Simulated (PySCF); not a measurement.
Predicted microwave data (PBE0/pcSseg-1 in PySCF (dipole) on a GFN2-xTB geometry, gas phase) for one isomer of C5H6N2O:

* Rotational constants: A = 8282, B = 808.6, C = 740.1 MHz
* Dipole components: |μa| = 5.04 D, |μb| = 4.79 D, |μc| = 0.00 D
* Inertial defect: -3.16 u·Å²
* κ: -0.98

**Question.** Which structure is it? (One computed conformer of each.)
A. `[CH3:1][n:2]1[cH:3][cH:4][c:5]([CH:6]=[O:7])[n:8]1` with C4–C5–C6–O7 0°
B. `[CH3:1]/[N:2]=[CH:3]/[c:4]1[cH:5][n:6][cH:7][o:8]1` with N2–C3–C4–C5 0°
C. `[CH3:1][C:2](=[O:3])[NH:4]/[CH:5]=[CH:6]/[C:7]#[N:8]` with C1–C2–N4–C5 180°, C2–N4–C5–C6 180°
D. `[N:1]#[C:2][C@@H:3]1[CH2:4][NH:5][C:6](=[O:7])[CH2:8]1` with C2–C3–C4–N5 -146°, C3–C4–N5–C6 18°, C4–N5–C6–O7 177°, N5–C6–C8–C3 -14°

**Answer.** C. It is CC(=O)N/C=C/C#N, a near-prolate asymmetric top, point group Cs. The candidates at the same level (rigid rotor, commonest isotopes):

```csv
SMILES,A (MHz),B (MHz),C (MHz),μa (D),μb (D),μc (D),Δ (u·Å²),point group,rotor
N#C[C@@H]1CNC(=O)C1,5537,1339,1139,0.42,2.95,1.30,-24.89,C1,near-prolate asymmetric top
CC(=O)N/C=C/C#N,8282,808.6,740.1,5.04,4.79,0.00,-3.16,Cs,near-prolate asymmetric top
C/N=C/c1cnco1,8177,1139,1006,1.37,2.07,0.00,-3.12,Cs,near-prolate asymmetric top
Cn1ccc(C=O)n1,6796,1329,1119,5.55,0.64,0.00,-3.16,near Cs,near-prolate asymmetric top
```

`N#C[C@@H]1CNC(=O)C1` has B 66 % too high; `C/N=C/c1cnco1` has B 41 % too high; `Cn1ccc(C=O)n1` has B 64 % too high. In the right answer the mirror of this Cs structure is the ab plane, so μc vanishes by symmetry. No structure here is proved a minimum.

Run times: 4 timed runs behind this (PBE0/pcSseg-1 NMR shielding; inputs of 14 atoms) took 16 to 35 s of wall time each, on one thread of Arm Neoverse N1 (where recorded). Some hosts were shared with other jobs, which can slow a run.
